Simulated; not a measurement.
Pa75+, 16 electrons, occupied as [Ne] 3s2 3p4.

Calculated with a radial shooting solver on a logarithmic mesh with Libxc functionals: Dirac Kohn-Sham, PBE, spin-unpolarised, spherical densities, point nucleus; open shells fill j = l - 1/2 first.

Energy parts (eV):
| part | energy |
|---|---|
| total | -548217.39 |
| kinetic | 704328.61 |
| electron-nucleus | -1293132.01 |
| Hartree | 46688.09 |
| exchange-correlation | -6102.08 |

Orbitals (lengths in bohr, moments of r in powers of bohr; r(90%) holds 90 % of the orbital's charge):
| orbital | occ. | eigenvalue (eV) | <1/r> | r(90%) | small-component weight |
|---|---|---|---|---|---|
| 1s1/2 | 2 | -119589.9 | 120.7 | 0.0256 | 1.24e-01 |
| 2s1/2 | 2 | -27529.72 | 30.72 | 0.0898 | 2.97e-02 |
| 2p1/2 | 2 | -26844.57 | 30.53 | 0.0779 | 2.97e-02 |
| 2p3/2 | 4 | -23146.16 | 22.73 | 0.0907 | 2.54e-02 |
| 3s1/2 | 2 | -10968.13 | 12.02 | 0.206 | 1.16e-02 |
| 3p1/2 | 2 | -10714.42 | 11.90 | 0.197 | 1.15e-02 |
| 3p3/2 | 2 | -9720.441 | 9.764 | 0.216 | 1.03e-02 |
| 3d3/2 | 0 | -9407.490 | 9.615 | 0.189 | 1.01e-02 |
| 3d5/2 | 0 | -9189.128 | 9.177 | 0.195 | 9.79e-03 |
| 4s1/2 | 0 | -5794.501 | 6.207 | 0.374 | 5.99e-03 |

The highest occupied level is 3p3/2 at -9720.4 eV. The density falls to 0.001 e/bohr^3 at r = 0.45 bohr. For comparison, the ionisation energy in NIST's Atomic Spectra Database is 9790 eV (theoretical). In exact Kohn-Sham theory the highest level is minus the ionisation energy, but local and semilocal functionals leave it too shallow, through self-interaction and a potential that decays too fast; potentials with the right tail come closer.

Beside tabulated values, note that spin-unpolarised runs miss the spin-polarisation part of the exchange energy of open shells.

The calculation behind this took 0.05 s (wall time) on one thread (processor not recorded).
